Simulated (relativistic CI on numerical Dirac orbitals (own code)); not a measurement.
Energy levels of Db⁵²⁺

Method of calculation: Dirac-Coulomb-Breit CI, separate exchange-only KLI orbitals for each configuration, model QED, unscaled Slater integrals (own radial code, finite nucleus).

Configurations in the expansion (outside the closed core [Ar] 3d10): 4s²4p⁶4d¹⁰4f⁷, 4s²4p⁶4d⁹4f⁸, 4s²4p⁶4d¹⁰4f⁶5s, 4s²4p⁵4d¹⁰4f⁸, 4s²4p⁶4d¹⁰4f⁶5p, 4s²4p⁶4d¹⁰4f⁵5s², 4s4p⁶4d¹⁰4f⁸, 4s²4p⁶4d¹⁰4f⁶6s, 4p⁶4d¹⁰4f⁹, 4p⁶4d¹⁰4f⁷5s². Levels of other configurations are missing.

The lowest level is 4s²4p⁶4d¹⁰4f⁷ ⁴D°7/2, with 21 % of that term; Hund's rules for 4s²4p⁶4d¹⁰4f⁷ give ⁸S° with J = 7/2, of which the calculation keeps J, while another term leads.

| No. | Configuration | Term | J | E (cm⁻¹) | % | Lifetime (s) | jj configuration (%) |
| --- | --- | --- | --- | --- | --- | --- | --- |
| 1 | 4s²4p⁶4d¹⁰4f⁷ | ⁴D° | 7/2 | 0 | 21 |  | 4f7/2 (92) |
| 2 | 4s²4p⁶4d¹⁰4f⁷ | ⁶P° | 7/2 | 166432 | 24 | 4.35e-06 | 4f5/2^5 4f7/2^2 (83) |
| 3 | 4s²4p⁶4d¹⁰4f⁷ | ⁴H° | 9/2 | 225655 | 23 | 5.74e-06 | 4f5/2^5 4f7/2^2 (98) |
| 4 | 4s²4p⁶4d¹⁰4f⁷ | ⁴F° | 5/2 | 226159 | 20 | 2.88e-06 | 4f5/2^5 4f7/2^2 (95) |
| 5 | 4s²4p⁶4d¹⁰4f⁷ | ⁴K° | 17/2 | 239656 | 29 |  | 4f5/2^5 4f7/2^2 (97) |
| 6 | 4s²4p⁶4d¹⁰4f⁷ | ²H° | 11/2 | 262259 | 20 | 1.43e-03 | 4f5/2^5 4f7/2^2 (94) |
| 7 | 4s²4p⁶4d¹⁰4f⁷ | ⁴D° | 7/2 | 262824 | 16 | 3.34e-05 | 4f5/2^5 4f7/2^2 (88) |
| 8 | 4s²4p⁶4d¹⁰4f⁷ | ²I° | 13/2 | 268779 | 23 | 3.23e-01 | 4f5/2^5 4f7/2^2 (95) |
| 9 | 4s²4p⁶4d¹⁰4f⁷ | ⁴S° | 3/2 | 278723 | 20 | 3.29e-04 | 4f5/2^5 4f7/2^2 (85) |
| 10 | 4s²4p⁶4d¹⁰4f⁷ | ²G° | 9/2 | 283978 | 18 | 5.35e-05 | 4f5/2^5 4f7/2^2 (95) |
| 11 | 4s²4p⁶4d¹⁰4f⁷ | ⁴I° | 15/2 | 294129 | 21 | 5.87e-04 | 4f5/2^5 4f7/2^2 (91) |
| 12 | 4s²4p⁶4d¹⁰4f⁷ | ⁴H° | 11/2 | 316848 | 20 | 3.57e-04 | 4f5/2^5 4f7/2^2 (91) |
| 13 | 4s²4p⁶4d¹⁰4f⁷ | ⁴D° | 5/2 | 321246 | 20 | 3.17e-05 | 4f5/2^5 4f7/2^2 (88) |
| 14 | 4s²4p⁶4d¹⁰4f⁷ | ⁴H° | 13/2 | 334313 | 20 | 7.74e-04 | 4f5/2^5 4f7/2^2 (92) |
| 15 | 4s²4p⁶4d¹⁰4f⁷ | ⁴F° | 7/2 | 343565 | 21 | 3.39e-05 | 4f5/2^5 4f7/2^2 (87) |
| 16 | 4s²4p⁶4d¹⁰4f⁷ | ⁴D° | 3/2 | 355456 | 31 | 7.43e-05 | 4f5/2^5 4f7/2^2 (82) |
| 17 | 4s²4p⁶4d¹⁰4f⁷ | ⁸S° | 7/2 | 375537 | 29 | 1.96e-06 | 4f5/2^4 4f7/2^3 (72) |
| 18 | 4s²4p⁶4d¹⁰4f⁷ | ⁴D° | 1/2 | 376308 | 59 | 2.39e-03 | 4f5/2^5 4f7/2^2 (84) |
| 19 | 4s²4p⁶4d¹⁰4f⁷ | ²G° | 9/2 | 379660 | 22 | 1.94e-04 | 4f5/2^5 4f7/2^2 (86) |
| 20 | 4s²4p⁶4d¹⁰4f⁷ | ⁶D° | 9/2 | 420569 | 26 | 2.89e-06 | 4f5/2^4 4f7/2^3 (95) |
| 21 | 4s²4p⁶4d¹⁰4f⁷ | ⁶I° | 17/2 | 431508 | 34 | 4.26e-06 | 4f5/2^4 4f7/2^3 (95) |
| 22 | 4s²4p⁶4d¹⁰4f⁷ | ⁴G° | 5/2 | 435531 | 24 | 3.91e-06 | 4f5/2^4 4f7/2^3 (53) |
| 23 | 4s²4p⁶4d¹⁰4f⁷ | ⁶P° | 5/2 | 441606 | 24 | 2.85e-06 | 4f5/2^4 4f7/2^3 (66) |
| 24 | 4s²4p⁶4d¹⁰4f⁷ | ⁶I° | 11/2 | 441977 | 36 | 4.24e-06 | 4f5/2^4 4f7/2^3 (93) |
| 25 | 4s²4p⁶4d¹⁰4f⁷ | ⁶D° | 7/2 | 451897 | 27 | 3.01e-06 | 4f5/2^4 4f7/2^3 (88) |
| 26 | 4s²4p⁶4d¹⁰4f⁷ | ⁶I° | 15/2 | 453475 | 33 | 5.61e-06 | 4f5/2^4 4f7/2^3 (88) |
| 27 | 4s²4p⁶4d¹⁰4f⁷ | ⁶I° | 13/2 | 455310 | 39 | 5.96e-06 | 4f5/2^4 4f7/2^3 (89) |
| 28 | 4s²4p⁶4d¹⁰4f⁷ | ²O° | 23/2 | 466645 | 44 |  | 4f5/2^4 4f7/2^3 (99) |
| 29 | 4s²4p⁶4d¹⁰4f⁷ | ⁶D° | 3/2 | 467484 | 17 | 2.01e-06 | 4f5/2^4 4f7/2^3 (94) |
| 30 | 4s²4p⁶4d¹⁰4f⁷ | ⁴N° | 19/2 | 467651 | 31 | 1.01e-05 | 4f5/2^4 4f7/2^3 (99) |
| 31 | 4s²4p⁶4d¹⁰4f⁷ | ⁶D° | 1/2 | 478330 | 49 | 3.18e-06 | 4f5/2^4 4f7/2^3 (88) |
| 32 | 4s²4p⁶4d¹⁰4f⁷ | ⁴H° | 13/2 | 480828 | 30 | 4.49e-06 | 4f5/2^4 4f7/2^3 (98) |
| 33 | 4s²4p⁶4d¹⁰4f⁷ | ⁴G° | 9/2 | 485223 | 24 | 4.43e-06 | 4f5/2^4 4f7/2^3 (94) |
| 34 | 4s²4p⁶4d¹⁰4f⁷ | ⁴K° | 11/2 | 485716 | 24 | 2.99e-06 | 4f5/2^4 4f7/2^3 (96) |
| 35 | 4s²4p⁶4d¹⁰4f⁷ | ⁶G° | 7/2 | 486685 | 30 | 2.05e-06 | 4f5/2^4 4f7/2^3 (96) |
| 36 | 4s²4p⁶4d¹⁰4f⁷ | ⁴N° | 21/2 | 491298 | 29 | 3.81e-03 | 4f5/2^4 4f7/2^3 (97) |
| 37 | 4s²4p⁶4d¹⁰4f⁷ | ⁶P° | 3/2 | 494264 | 31 | 3.95e-06 | 4f5/2^4 4f7/2^3 (75) |
| 38 | 4s²4p⁶4d¹⁰4f⁷ | ⁴L° | 15/2 | 498664 | 30 | 5.66e-06 | 4f5/2^4 4f7/2^3 (95) |
| 39 | 4s²4p⁶4d¹⁰4f⁷ | ⁴H° | 11/2 | 500524 | 34 | 6.17e-06 | 4f5/2^4 4f7/2^3 (98) |
| 40 | 4s²4p⁶4d¹⁰4f⁷ | ²F° | 5/2 | 502671 | 21 | 4.42e-06 | 4f5/2^4 4f7/2^3 (86) |
| 41 | 4s²4p⁶4d¹⁰4f⁷ | ⁶G° | 9/2 | 510505 | 19 | 4.37e-06 | 4f5/2^4 4f7/2^3 (93) |
| 42 | 4s²4p⁶4d¹⁰4f⁷ | ⁶G° | 11/2 | 515392 | 22 | 4.11e-06 | 4f5/2^4 4f7/2^3 (94) |
| 43 | 4s²4p⁶4d¹⁰4f⁷ | ⁴G° | 7/2 | 516708 | 35 | 6.07e-06 | 4f5/2^4 4f7/2^3 (94) |
| 44 | 4s²4p⁶4d¹⁰4f⁷ | ⁴K° | 15/2 | 517251 | 28 | 5.90e-06 | 4f5/2^4 4f7/2^3 (98) |
| 45 | 4s²4p⁶4d¹⁰4f⁷ | ⁶F° | 5/2 | 519557 | 19 | 3.12e-06 | 4f5/2^4 4f7/2^3 (92) |
| 46 | 4s²4p⁶4d¹⁰4f⁷ | ²I° | 13/2 | 519914 | 16 | 7.07e-06 | 4f5/2^4 4f7/2^3 (94) |
| 47 | 4s²4p⁶4d¹⁰4f⁷ | ⁴I° | 15/2 | 521512 | 25 | 9.24e-06 | 4f5/2^4 4f7/2^3 (97) |
| 48 | 4s²4p⁶4d¹⁰4f⁷ | ²H° | 9/2 | 523896 | 35 | 9.18e-06 | 4f5/2^4 4f7/2^3 (95) |
| 49 | 4s²4p⁶4d¹⁰4f⁷ | ²L° | 17/2 | 527502 | 34 | 9.28e-05 | 4f5/2^4 4f7/2^3 (96) |
| 50 | 4s²4p⁶4d¹⁰4f⁷ | ²M° | 19/2 | 527803 | 32 | 1.20e-04 | 4f5/2^4 4f7/2^3 (98) |
| 51 | 4s²4p⁶4d¹⁰4f⁷ | ²I° | 13/2 | 533157 | 43 | 3.26e-05 | 4f5/2^4 4f7/2^3 (97) |
| 52 | 4s²4p⁶4d¹⁰4f⁷ | ⁴L° | 17/2 | 535077 | 36 | 1.11e-05 | 4f5/2^4 4f7/2^3 (98) |
| 53 | 4s²4p⁶4d¹⁰4f⁷ | ⁴D° | 3/2 | 538263 | 28 | 4.44e-06 | 4f5/2^4 4f7/2^3 (85) |
| 54 | 4s²4p⁶4d¹⁰4f⁷ | ⁴H° | 9/2 | 539010 | 28 | 4.31e-06 | 4f5/2^4 4f7/2^3 (95) |
| 55 | 4s²4p⁶4d¹⁰4f⁷ | ⁴H° | 11/2 | 541149 | 27 | 6.86e-06 | 4f5/2^4 4f7/2^3 (93) |
| 56 | 4s²4p⁶4d¹⁰4f⁷ | ⁴H° | 13/2 | 541931 | 19 | 8.21e-06 | 4f5/2^4 4f7/2^3 (92) |
| 57 | 4s²4p⁶4d¹⁰4f⁷ | ⁴F° | 7/2 | 545573 | 22 | 6.35e-06 | 4f5/2^4 4f7/2^3 (90) |
| 58 | 4s²4p⁶4d¹⁰4f⁷ | ⁴G° | 5/2 | 550611 | 41 | 1.74e-05 | 4f5/2^4 4f7/2^3 (88) |
| 59 | 4s²4p⁶4d¹⁰4f⁷ | ⁴D° | 1/2 | 550793 | 55 | 3.44e-05 | 4f5/2^4 4f7/2^3 (88) |
| 60 | 4s²4p⁶4d¹⁰4f⁷ | ⁴D° | 3/2 | 553059 | 29 | 5.41e-06 | 4f5/2^4 4f7/2^3 (80) |
| 61 | 4s²4p⁶4d¹⁰4f⁷ | ⁴H° | 7/2 | 556170 | 25 | 5.96e-06 | 4f5/2^4 4f7/2^3 (91) |
| 62 | 4s²4p⁶4d¹⁰4f⁷ | ²I° | 11/2 | 566227 | 24 | 8.01e-06 | 4f5/2^4 4f7/2^3 (92) |
| 63 | 4s²4p⁶4d¹⁰4f⁷ | ⁴D° | 5/2 | 568191 | 41 | 7.61e-06 | 4f5/2^4 4f7/2^3 (94) |
| 64 | 4s²4p⁶4d¹⁰4f⁷ | ²I° | 13/2 | 568720 | 20 | 4.94e-06 | 4f5/2^4 4f7/2^3 (94) |
| 65 | 4s²4p⁶4d¹⁰4f⁷ | ²G° | 7/2 | 571437 | 34 | 5.55e-06 | 4f5/2^4 4f7/2^3 (89) |
| 66 | 4s²4p⁶4d¹⁰4f⁷ | ⁴K° | 15/2 | 572038 | 29 | 1.22e-05 | 4f5/2^4 4f7/2^3 (96) |
| 67 | 4s²4p⁶4d¹⁰4f⁷ | ²L° | 17/2 | 580573 | 29 | 7.89e-05 | 4f5/2^4 4f7/2^3 (93) |
| 68 | 4s²4p⁶4d¹⁰4f⁷ | ⁴G° | 9/2 | 580944 | 31 | 1.03e-05 | 4f5/2^4 4f7/2^3 (92) |
| 69 | 4s²4p⁶4d¹⁰4f⁷ | ²M° | 19/2 | 588723 | 40 | 8.26e-05 | 4f5/2^4 4f7/2^3 (91) |
| 70 | 4s²4p⁶4d¹⁰4f⁷ | ⁴G° | 11/2 | 597823 | 30 | 9.98e-06 | 4f5/2^4 4f7/2^3 (92) |

Energies count from the lowest computed level; ° marks odd parity; lifetimes are radiative, by E1, M1, E2, M2 decay to levels of this space only; some are left blank where a channel outside the calculation adds to the decay or the decay crosses a small, uncertain gap. Filled j subshells are mostly left out of the jj labels.

The mean weight of the leading LS term, summed over parents, in these 70 levels is 28 %, and that of the leading jj configuration (from the same eigenvectors) 91 %, so jj coupling describes them better and the LS labels are nominal.

At this charge energies of transitions that change n are usually good to better than 1 %, and those within a shell (Δn = 0) to a few per cent.

LS names give the leading component of a level, which can be under half, so a name can repeat, a term be missing and a line seem to break the LS rules.

The run behind this took 10 s on one thread (processor not recorded).
